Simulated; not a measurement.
A series at Si: from `C#C[Si](F)(F)F`, ligands are replaced one by one, each step taking up H₂ and setting free H–F; n counts the steps. PBE0-D4/def2-TZVP geometries.

| n | molecule | HOMO energy, ωB97M-V/def2-TZVPP (eV) |
| --- | --- | --- |
| 0 | `C#C[Si](F)(F)F` | -11.58 |
| 1 | `C#C[SiH](F)F` | ? |
| 2 | `C#C[SiH2]F` | -10.81 |
| 3 | `C#C[SiH3]` | -10.57 |

By hand: fit a straight line y = ȳ + b (n − n̄) to the 3 given rows and predict n = 1.

n̄ = 1.667, ȳ = -10.987; Σ(n − n̄)(y − ȳ) = 1.603, Σ(n − n̄)² = 4.667, so b = 0.343 eV a step. Prediction: -10.987 + (0.343) × (-0.667) = -11.22 eV.

By hand: compare with the computed value, -11.28 eV, and give the steps along the whole series.

The line misses by -0.06 eV (computed minus predicted). Steps: 0.30, 0.47, 0.24 eV.

The steps differ by up to 0.23 eV without a steady trend. The highest orbital can change its character along such a series. The miss is 5.9 % of the series' range.

Wall times of runs on species here (7 atoms): PBE0-D4/def2-TZVPP single point (4 runs), 0.85 to 3.1 s each; PBE0-D4/def2-TZVP vibrational analysis (4 runs), 29 s to 4.4 min each. They ran on 2 to 4 threads of Arm Neoverse V1 (where recorded). Some hosts were shared, and the program was a development build.
